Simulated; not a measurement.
Cl2+, 15 electrons, occupied as [He] 2s2 2p4 3s2 3p3 4p2 (not the ground configuration).

Method: scalar-relativistic Kohn-Sham, PBEsol, spin-polarised, spherical densities, finite nucleus; open shells are filled with parallel spins first; Fermi nuclear charge, rms radius 3.3654 fm; computed with a radial shooting solver on a logarithmic mesh with Libxc functionals.

Energy parts (eV):
part                      energy
total                 -12024.635
kinetic                12082.774
electron-nucleus      -27736.120
Hartree                 4289.083
exchange-correlation    -660.372

Orbitals (lengths in bohr, moments of r in powers of bohr; <r^-3> diverges for s and p1/2; r(max) is where P^2 peaks):
orbital,occ.,eigenvalue (eV),r(max),<r^4>,<r^-3>,<1/r>
1s up,1,-2879.254,0.05954,0.0003199,-,16.66
1s down,1,-2873.035,0.05948,0.0003173,-,16.68
2s up,1,-350.5172,0.3521,0.08007,-,3.472
2s down,1,-340.4179,0.3540,0.08209,-,3.440
2p up,3,-295.6114,0.2889,0.06504,115.9,3.387
2p down,1,-283.6802,0.2918,0.06805,113.7,3.356
3s up,1,-68.3741,1.108,4.838,-,1.132
3s down,1,-62.2836,1.123,5.323,-,1.108
3p up,3,-53.6228,1.134,6.220,16.02,1.052
3p down,0,-47.6701,1.156,7.128,15.25,1.024
3d up,0,-31.6556,1.092,10.23,1.589,0.8928
3d down,0,-26.4626,1.128,12.72,1.435,0.8554
4s up,0,-19.4824,2.868,159.9,-,0.4346
4p up,2,-15.6710,3.139,235.6,2.759,0.3935

The highest occupied level is 4p up at -15.671 eV. The configuration is held as typed, so some empty levels lie below it. The electron density at the nucleus is 3640 e/bohr^3 (large components only). Spin moment in Bohr magnetons: 7. The density falls to 0.001 e/bohr^3 at r = 4.74 bohr.

Time and hardware: the run behind this took 0.13 s on one thread (processor not recorded).
